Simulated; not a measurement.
A set of 12 reactions (redistribution), with CCSD(T)/CBS values in kJ/mol:

| reaction | ΔE |
| --- | --- |
| `NB(F)[O][GeH3]` + `C[SiH2][Se]C=O` → `O=C[Se][GeH3]` + `C[SiH2]OB(N)F` | -72.3 |
| `N[SiH2]C=[Se]` + `FCS[SiH3]` → `N[SiH2]CS[SiH3]` + `FC=[Se]` | -20.8 |
| `C[Si](C)(F)I` + `C=C[SiH2]S` → `C[Si](C)(F)S` + `C=C[SiH2]I` | 3.8 |
| `[SiH3][O][Ga]([Br])[Br]` + `C[SiH](S)Cl` → `[CH3][Ga]([Br])[Br]` + `[SiH3]O[SiH](S)Cl` | -53.4 |
| `C=C[Si@H](Cl)C#C[Si@H](C)Cl` + `C=C[Si](F)(F)Cl` → `C=C[SiH](Cl)C=C` + `C[SiH](Cl)C#C[Si](F)(F)Cl` | 9.3 |
| `C[O][Al]([OH])[Br]` + `[OH][Hf]([F])([F])[F]` → `C[O][Al]([OH])[OH]` + `[F][Hf]([F])([F])[Br]` | 4.0 |
| `O[B-]1(O)OC=CC=[O+]1` + `[SH][Ga]([Cl])[Cl]` → `OB(O)S` + `[Cl][Ga-]1([Cl])[O]C=CC=[O+]1` | -38.8 |
| `CO[SiH](F)O[SiH2]F` + `BNC(=C)C` → `CO[SiH](F)O[SiH3]` + `BN/C(C)=C\F` | 237.7 |
| `N[SiH](O)[SiH2]F` + `C[S][AlH][Cl]` → `CS[SiH](N)O` + `F[SiH2][AlH][Cl]` | 35.7 |
| `BCBC` + `O[SiH]1C[SiH2]O1` → `CBCBO` + `C1[SiH2]O[SiH2]1` | -26.6 |
| `N[SiH](F)[SiH2]O` + `SCOBCl` → `O[SiH2]OCS` + `N[SiH](F)BCl` | 28.3 |
| `CC1=CC(C(F)(F)F)=[O+][Ti-]([F])([Cl])([Cl])[O]1` + `[OH][SnH2][Cl]` → `CC1=CC(C(F)(F)F)=[O+][Ti-]([Cl])([Cl])([Cl])[O]1` + `[OH][SnH2][F]` | 45.2 |

Computed with an electronic-structure code on PBE0-D4/def2-TZVP structures; ΔE is electronic, products minus reactants. CCSD(T)/CBS is the MP2 limit (def2-TZVPP, def2-QZVPP) plus CCSD(T) − MP2 in def2-TZVPP, frozen cores. Functionals use def2-TZVPP. B3LYP here is the variant with VWN-RPA as its local correlation; programs differ in this. def2 core potentials past Kr. For Br, Ga, Ge, Hf, I, Se, Sn, Ti outer-core shells are correlated without core-valence functions, which leaves a few kJ/mol of doubt a bond. Scalar relativity is left out up to krypton. One conformer a species, not always the lowest.

**Question.** Give the mean, mean absolute and largest difference (level minus CCSD(T)/CBS, kJ/mol) for: PBE-D4, r2SCAN-D4, PBE0-D4, ωB97X-V, B2PLYP, PBE, r2SCAN, PBE0, B3LYP, HF/def2-TZVPP, MP2/def2-TZVPP, HF/def2-QZVPP, HF/CBS(def2), CCSD/CBS(def2). (Best estimate.)

**Answer.** The program gave:
| level | mean | mean absolute | largest |
| --- | --- | --- | --- |
| PBE-D4 | 0.3 | 7.8 | -24.7 |
| r2SCAN-D4 | 0.0 | 4.2 | -10.7 |
| PBE0-D4 | 0.4 | 5.6 | -16.8 |
| ωB97X-V | 0.6 | 4.4 | 15.2 |
| B2PLYP | -0.2 | 2.5 | 5.9 |
| PBE | 0.9 | 8.6 | -26.4 |
| r2SCAN | 0.3 | 4.5 | -11.2 |
| PBE0 | 0.9 | 6.3 | -18.3 |
| B3LYP | 0.2 | 4.5 | -13.9 |
| HF/def2-TZVPP | 0.2 | 6.3 | 23.5 |
| MP2/def2-TZVPP | -0.1 | 2.6 | -6.1 |
| HF/def2-QZVPP | -0.2 | 6.4 | 21.9 |
| HF/CBS(def2) | -0.2 | 6.5 | 21.7 |
| CCSD/CBS(def2) | 0.6 | 1.8 | 8.1 |

The largest T1 diagnostic in the set is 0.022, for `CC1=CC(C(F)(F)F)=[O+][Ti-]([Cl])([Cl])([Cl])[O]1` (customary mark 0.02).

CCSD(T)/CBS is a level of theory with its own doubt, and the functionals carry their triple-zeta basis error, so these figures describe this set and don't rank the functionals.

Wall times of runs on species here (4 to 18 atoms): PBE-D4/def2-TZVPP single point (48 runs), 1.2 to 6.5 s each on 2 to 11 threads, plus one NVIDIA H100 GPU for 11 of the runs; PBE0-D4/def2-TZVPP single point (48 runs), 1.2 to 12 s each on 2 to 11 threads, plus one NVIDIA H100 GPU for 11 of the runs; wB97X-V/def2-TZVPP single point (48 runs), 2.1 to 25 s each on 2 to 11 threads, plus one NVIDIA H100 GPU for 11 of the runs; MP2/def2-QZVPP single point (48 runs), 3.6 to 47 s each on 2 to 11 threads, plus one NVIDIA H100 GPU for 13 of the runs; CCSD(T)/def2-TZVPP single point (48 runs), 3.8 s to 8.6 min each on 2 to 11 threads, plus one NVIDIA H100 GPU for 14 of the runs; PBE0-D4/def2-TZVP vibrational analysis (24 runs), 20 s to 3.6 min each on 2 to 4 threads, plus one NVIDIA H100 GPU for 3 of the runs. They ran on various AMD EPYC, Arm Neoverse and Intel Xeon processors (where recorded). Some hosts and some GPUs were shared, and the program was a development build.
